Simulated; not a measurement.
Born–Oppenheimer molecular dynamics of C₃H₁₀OSSi (16 atoms, charge 0, multiplicity 1). It starts from a relaxed structure.

Computed with RKS B3LYP-D4/STO-3G.

```yaml
ensemble: NVT, Langevin thermostat
time_step: 0.5 fs
steps_asked: 232
set_temperature: 100 K
friction: 0.01 /fs
temperature_schedule: 57 steps to 100 K, then 174 steps to 300 K
seed: 186156
```

Frames 5 fs apart, positions in Å, forces in eV/Å.

Velocities at 5 fs (Å/ps):

```
C -1.85 0.03 2.55
S -1.25 1.26 -2.27
C 0.82 0.96 -1.10
C 2.43 2.35 -1.12
O 1.31 -0.85 -0.18
Si 0.54 -3.84 0.47
H -5.06 7.62 2.72
H -1.78 -4.71 2.40
H -12.48 8.32 5.83
H 11.73 9.57 4.52
H 0.65 5.31 -9.37
H 2.06 5.51 -0.86
H -5.37 1.12 2.74
H -1.59 0.96 9.84
H 7.47 -6.57 3.02
H -5.63 -10.75 18.09
```

```xyz
16
Properties=species:S:1:pos:R:3:forces:R:3 time_fs=5 energy_less_start_eV=0.068 T=64
C 0.382 -1.255 1.767 -0.07 0.40 -0.11
S 1.507 -0.033 0.968 -0.06 -0.41 0.54
C 0.434 0.545 -0.443 -0.09 -0.53 0.00
C 0.496 -0.480 -1.614 -0.35 -0.22 -0.52
O 1.085 1.746 -0.998 -0.14 0.16 0.26
Si -1.396 0.881 0.042 0.21 0.60 -0.02
H 0.951 -1.767 2.555 0.04 0.06 0.09
H 0.024 -2.032 1.072 0.02 0.07 -0.11
H -0.507 -0.778 2.233 0.32 -0.16 -0.09
H -0.093 -0.069 -2.449 0.05 -0.16 -0.20
H 0.084 -1.472 -1.363 -0.06 0.19 0.21
H 1.525 -0.634 -1.958 0.22 0.11 -0.02
H 1.029 2.365 -0.179 0.17 0.30 -0.11
H -2.025 1.653 -1.016 0.03 -0.19 0.14
H -1.389 1.643 1.258 -0.02 0.29 0.12
H -2.133 -0.301 0.333 -0.27 -0.52 -0.18
16
Properties=species:S:1:pos:R:3:forces:R:3 time_fs=10 energy_less_start_eV=0.098 T=39
C 0.370 -1.252 1.779 0.72 0.38 -0.34
S 1.501 -0.030 0.960 -0.01 -0.65 0.85
C 0.437 0.544 -0.444 -0.25 -0.38 0.05
C 0.504 -0.468 -1.619 0.25 0.07 -0.97
O 1.089 1.744 -0.994 -0.05 0.33 0.06
Si -1.391 0.866 0.044 -0.20 -0.11 1.20
H 0.938 -1.738 2.590 -0.01 0.01 -0.15
H 0.014 -2.030 1.083 0.04 0.02 0.02
H -0.496 -0.763 2.233 -0.32 0.12 0.13
H -0.061 -0.043 -2.461 -0.06 -0.09 -0.20
H 0.070 -1.450 -1.393 0.01 -0.10 0.27
H 1.549 -0.598 -1.966 -0.26 -0.06 0.21
H 1.029 2.394 -0.196 0.07 0.06 -0.06
H -2.037 1.647 -0.972 -0.17 0.00 -0.25
H -1.351 1.649 1.276 -0.09 -0.09 -0.37
H -2.143 -0.355 0.367 0.32 0.49 -0.45
16
Properties=species:S:1:pos:R:3:forces:R:3 time_fs=15 energy_less_start_eV=0.083 T=38
C 0.369 -1.242 1.786 -0.26 0.87 -0.12
S 1.494 -0.032 0.964 0.20 -0.52 0.69
C 0.430 0.533 -0.444 -0.02 0.46 -0.13
C 0.507 -0.454 -1.637 -0.41 -0.42 -0.49
O 1.084 1.746 -0.993 -0.03 0.19 -0.06
Si -1.384 0.855 0.053 -0.17 0.96 -0.16
H 0.918 -1.712 2.609 0.21 -0.17 0.03
H 0.027 -2.021 1.083 -0.06 0.00 0.14
H -0.515 -0.735 2.243 0.34 -0.37 -0.32
H -0.050 -0.052 -2.501 -0.04 0.00 0.07
H 0.066 -1.438 -1.382 0.30 0.20 -0.05
H 1.550 -0.567 -1.956 0.20 -0.26 0.01
H 1.058 2.428 -0.217 -0.12 -0.29 0.05
H -2.065 1.645 -0.966 0.20 -0.32 0.13
H -1.330 1.658 1.243 -0.13 0.07 0.22
H -2.119 -0.338 0.324 -0.22 -0.40 -0.02
16
Properties=species:S:1:pos:R:3:forces:R:3 time_fs=20 energy_less_start_eV=0.067 T=54
C 0.368 -1.224 1.788 0.48 -0.55 0.07
S 1.484 -0.039 0.969 0.53 -0.16 0.38
C 0.423 0.532 -0.445 0.29 0.39 -0.62
C 0.512 -0.447 -1.661 0.30 -0.15 0.05
O 1.076 1.750 -1.002 -0.16 -0.07 0.16
Si -1.381 0.851 0.063 -0.55 0.22 0.00
H 0.904 -1.733 2.613 0.03 0.33 -0.26
H 0.031 -2.021 1.109 -0.11 -0.01 -0.15
H -0.509 -0.750 2.222 -0.50 0.25 0.23
H -0.048 -0.054 -2.525 0.06 0.03 -0.01
H 0.099 -1.422 -1.394 -0.16 -0.38 0.03
H 1.573 -0.589 -1.942 -0.25 0.07 -0.07
H 1.051 2.410 -0.212 -0.04 -0.02 0.11
H -2.077 1.595 -0.954 0.06 0.04 -0.20
H -1.347 1.683 1.239 -0.11 -0.09 0.19
H -2.129 -0.370 0.283 0.14 0.09 0.10
16
Properties=species:S:1:pos:R:3:forces:R:3 time_fs=25 energy_less_start_eV=0.076 T=54
C 0.369 -1.210 1.783 -1.25 -0.46 0.13
S 1.478 -0.046 0.977 0.81 0.34 -0.11
C 0.423 0.537 -0.457 0.27 -0.33 -0.53
C 0.526 -0.457 -1.679 -0.36 -0.39 0.50
O 1.062 1.750 -1.006 -0.11 0.29 0.60
Si -1.381 0.848 0.070 -0.77 -0.09 0.04
H 0.901 -1.728 2.590 0.20 0.18 0.21
H 0.017 -2.013 1.107 0.02 0.17 -0.06
H -0.545 -0.733 2.220 0.60 -0.26 -0.12
H -0.028 -0.046 -2.543 0.10 -0.17 0.09
H 0.116 -1.452 -1.407 -0.01 0.32 -0.19
H 1.581 -0.600 -1.950 0.07 0.11 -0.12
H 1.014 2.377 -0.184 0.14 0.10 -0.27
H -2.090 1.544 -0.978 0.10 0.10 -0.04
H -1.395 1.670 1.271 -0.02 -0.21 -0.21
H -2.100 -0.403 0.285 0.22 0.31 0.06
16
Properties=species:S:1:pos:R:3:forces:R:3 time_fs=30 energy_less_start_eV=0.080 T=49
C 0.353 -1.205 1.782 0.23 -0.25 0.19
S 1.479 -0.049 0.985 0.70 0.55 -0.43
C 0.429 0.532 -0.474 -0.02 -0.41 0.16
C 0.535 -0.473 -1.688 0.02 0.53 0.13
O 1.046 1.753 -1.003 0.13 0.10 -0.13
Si -1.385 0.844 0.075 -0.18 0.07 -0.85
H 0.923 -1.694 2.590 -0.11 -0.14 -0.14
H -0.005 -1.959 1.074 -0.13 -0.36 0.02
H -0.507 -0.721 2.243 -0.43 0.18 0.21
H -0.001 -0.059 -2.560 -0.09 -0.12 0.09
H 0.120 -1.453 -1.432 -0.07 -0.22 0.00
H 1.593 -0.582 -1.979 -0.03 -0.11 0.09
H 0.981 2.378 -0.195 0.09 0.33 0.18
H -2.081 1.513 -1.011 0.11 0.03 0.26
H -1.440 1.613 1.283 0.08 0.31 0.17
H -2.050 -0.389 0.319 -0.30 -0.50 0.05
16
Properties=species:S:1:pos:R:3:forces:R:3 time_fs=35 energy_less_start_eV=0.104 T=50
C 0.334 -1.200 1.788 -0.15 0.18 0.14
S 1.486 -0.049 0.989 0.31 0.29 -0.44
C 0.442 0.515 -0.485 -0.48 0.26 0.86
C 0.541 -0.485 -1.690 0.09 0.01 0.07
O 1.033 1.762 -0.999 0.24 0.35 0.02
Si -1.389 0.839 0.072 0.10 -0.93 0.66
H 0.917 -1.698 2.574 -0.05 -0.27 0.04
H -0.032 -1.954 1.066 -0.13 0.05 0.37
H -0.518 -0.690 2.293 0.24 -0.34 -0.34
H -0.006 -0.089 -2.557 -0.13 0.05 -0.07
H 0.127 -1.479 -1.444 0.12 0.15 0.07
H 1.598 -0.589 -1.986 -0.05 -0.13 0.04
H 0.972 2.408 -0.189 0.00 -0.37 -0.24
H -2.066 1.502 -0.991 -0.34 0.31 -0.35
H -1.458 1.621 1.306 0.19 -0.04 -0.49
H -2.042 -0.433 0.374 0.05 0.43 -0.31
16
Properties=species:S:1:pos:R:3:forces:R:3 time_fs=40 energy_less_start_eV=0.089 T=74
C 0.312 -1.195 1.799 0.61 -0.44 -0.05
S 1.492 -0.049 0.992 -0.02 -0.23 -0.21
C 0.455 0.503 -0.481 -0.83 0.55 0.40
C 0.542 -0.496 -1.694 -0.01 0.36 0.12
O 1.019 1.776 -1.001 0.14 -0.41 -0.07
Si -1.393 0.826 0.068 0.16 -0.23 -1.00
H 0.872 -1.751 2.571 -0.04 0.20 0.03
H -0.108 -1.959 1.130 0.06 0.06 -0.29
H -0.525 -0.692 2.281 -0.31 0.30 0.32
H -0.036 -0.103 -2.554 0.22 -0.13 0.19
H 0.161 -1.489 -1.434 -0.24 -0.16 0.16
H 1.593 -0.623 -1.981 0.15 0.09 -0.23
H 0.951 2.390 -0.179 0.03 0.05 0.09
H -2.100 1.514 -1.008 0.20 -0.18 0.28
H -1.440 1.626 1.248 0.11 0.35 0.34
H -2.056 -0.412 0.357 -0.22 -0.18 -0.07
16
Properties=species:S:1:pos:R:3:forces:R:3 time_fs=45 energy_less_start_eV=0.127 T=66
C 0.300 -1.195 1.804 -0.41 0.18 0.25
S 1.500 -0.047 0.995 -0.31 -0.57 -0.06
C 0.451 0.501 -0.464 -0.36 0.20 -0.79
C 0.538 -0.511 -1.697 0.58 0.04 0.66
O 1.003 1.787 -1.007 -0.16 -0.64 0.75
Si -1.393 0.810 0.058 0.14 -0.09 0.47
H 0.817 -1.763 2.593 0.19 0.16 -0.03
H -0.179 -1.946 1.149 0.38 0.19 -0.30
H -0.542 -0.659 2.293 0.39 -0.02 -0.06
H -0.047 -0.133 -2.547 -0.05 0.07 -0.05
H 0.140 -1.499 -1.403 0.04 0.11 -0.07
H 1.598 -0.648 -2.025 -0.60 0.16 0.22
H 0.931 2.366 -0.152 0.17 0.19 -0.27
H -2.095 1.486 -0.978 -0.12 0.35 -0.51
H -1.404 1.667 1.241 0.02 -0.30 -0.30
H -2.135 -0.404 0.311 0.12 0.00 0.08
16
Properties=species:S:1:pos:R:3:forces:R:3 time_fs=50 energy_less_start_eV=0.150 T=80
C 0.284 -1.194 1.815 0.72 1.16 -0.14
S 1.510 -0.051 1.001 -0.57 -0.54 -0.10
C 0.437 0.504 -0.452 0.19 -0.21 -0.96
C 0.537 -0.523 -1.690 -0.75 0.45 1.02
O 0.986 1.782 -1.000 -0.06 -0.33 0.69
Si -1.400 0.795 0.050 -0.65 0.31 -0.82
H 0.806 -1.727 2.618 0.20 -0.41 -0.14
H -0.173 -1.885 1.092 0.02 -0.15 0.18
H -0.487 -0.602 2.325 -0.37 -0.06 -0.13
H -0.066 -0.166 -2.540 -0.09 0.07 0.09
H 0.144 -1.503 -1.369 0.09 0.03 -0.13
H 1.558 -0.647 -2.046 0.59 0.00 0.05
H 0.946 2.388 -0.157 0.06 -0.11 -0.35
H -2.096 1.528 -1.014 0.43 -0.29 0.30
H -1.391 1.664 1.195 -0.08 -0.07 0.30
H -2.182 -0.411 0.270 0.27 0.15 0.14
16
Properties=species:S:1:pos:R:3:forces:R:3 time_fs=55 energy_less_start_eV=0.117 T=91
C 0.283 -1.176 1.825 1.12 0.80 -0.18
S 1.518 -0.056 1.009 -0.67 -0.19 -0.33
C 0.427 0.505 -0.455 0.28 -0.30 0.26
C 0.530 -0.518 -1.669 0.27 0.15 0.23
O 0.968 1.774 -0.985 0.24 -0.38 -0.57
Si -1.415 0.784 0.037 0.18 0.68 -0.18
H 0.839 -1.764 2.582 -0.34 0.06 -0.20
H -0.142 -1.841 1.063 -0.28 -0.22 0.24
H -0.496 -0.573 2.326 -0.07 -0.42 -0.03
H -0.105 -0.171 -2.493 0.04 0.18 -0.24
H 0.159 -1.516 -1.393 0.01 -0.04 0.27
H 1.574 -0.637 -2.035 -0.40 0.24 0.20
H 0.990 2.396 -0.173 -0.13 0.00 0.41
H -2.037 1.538 -1.027 -0.01 -0.09 -0.06
H -1.428 1.622 1.210 -0.06 -0.04 0.12
H -2.175 -0.401 0.273 -0.17 -0.41 0.05
16
Properties=species:S:1:pos:R:3:forces:R:3 time_fs=60 energy_less_start_eV=0.132 T=104
C 0.299 -1.145 1.833 -0.16 -0.90 -0.66
S 1.522 -0.064 1.015 -0.49 0.15 -0.45
C 0.428 0.496 -0.452 -0.26 -0.08 1.06
C 0.525 -0.513 -1.642 -0.54 -0.05 -0.21
O 0.955 1.768 -0.974 0.46 0.41 0.15
Si -1.427 0.778 0.023 0.32 -0.20 0.82
H 0.800 -1.812 2.551 0.07 0.41 0.29
H -0.160 -1.843 1.105 0.10 0.18 -0.05
H -0.546 -0.625 2.307 0.21 0.20 0.35
H -0.120 -0.172 -2.475 0.34 0.08 0.01
H 0.158 -1.519 -1.378 0.15 0.09 0.28
H 1.561 -0.595 -1.980 0.27 -0.03 -0.26
H 1.022 2.375 -0.128 -0.18 -0.54 -0.41
H -1.980 1.515 -1.070 -0.35 0.15 -0.24
H -1.485 1.561 1.250 0.00 0.00 -0.36
H -2.173 -0.439 0.292 0.08 0.14 -0.32
```

Of the whole run (116 fs, mean temperature of the second half 129 K): The schedule's set-point averaged 234 K over the second half and the system 129 K, so it lags behind the ramp. A run of 0.12 ps of so small a system gives no equilibrium averages. Limits of this set-up: minimal basis.

Time of the run: 12 min on 1 thread of Arm Neoverse V1, on a shared host, peak memory 0.094 GiB.
